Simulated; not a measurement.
Results of a calculation; reference values are marked as such.
All-electron atom: Ra4+ in [Hg] 6p4 (the NIST ground configuration).

Code: a radial shooting solver on a logarithmic mesh with Libxc functionals. Model: scalar-relativistic Kohn-Sham, BLYP, spin-polarised, spherical densities, point nucleus; open shells are filled with parallel spins first (spin-orbit coupling, left out, can overturn this in heavy ions).

Energy parts (eV):
part                       energy
total                  -679525.31
kinetic                 786307.29
electron-nucleus      -1706594.50
Hartree                 252634.15
exchange-correlation    -11872.24

Orbitals (lengths in bohr, moments of r in powers of bohr):
orbital	occ.	eigenvalue (eV)	<r^2>
1s up	1	-104291.2	0.0002957
1s down	1	-104291.1	0.0002957
2s up	1	-19197.03	0.004446
2s down	1	-19196.99	0.004446
2p up	3	-16173.13	0.003896
2p down	3	-16173.07	0.003896
3s up	1	-4789.901	0.02850
3s down	1	-4789.856	0.02850
3p up	3	-3940.887	0.03012
3p down	3	-3940.837	0.03012
3d up	5	-3155.662	0.02501
3d down	5	-3155.615	0.02501
4s up	1	-1203.158	0.1333
4s down	1	-1203.083	0.1333
4p up	3	-925.5083	0.1543
4p down	3	-925.4298	0.1543
4d up	5	-629.6768	0.1700
4d down	5	-629.5903	0.1700
4f up	7	-309.9121	0.1771
4f down	7	-309.8193	0.1771
5s up	1	-279.7099	0.5970
5s down	1	-279.5109	0.5970
5p up	3	-196.7068	0.7637
5p down	3	-196.5092	0.7627
5d up	5	-106.1023	1.120
5d down	5	-105.7665	1.112
6s up	1	-70.5294	2.934
6s down	1	-69.1412	2.917
6p up	3	-50.4588	4.185
6p down	1	-48.9188	4.226

The highest occupied level is 6p down at -48.919 eV. Summed over all electrons, <r^2> = 45.46 bohr^2, which gives a Langevin (diamagnetic) susceptibility term of -36 x 10^-6 cm^3/mol.

The run behind this took 0.41 s of wall time on one thread (processor not recorded).
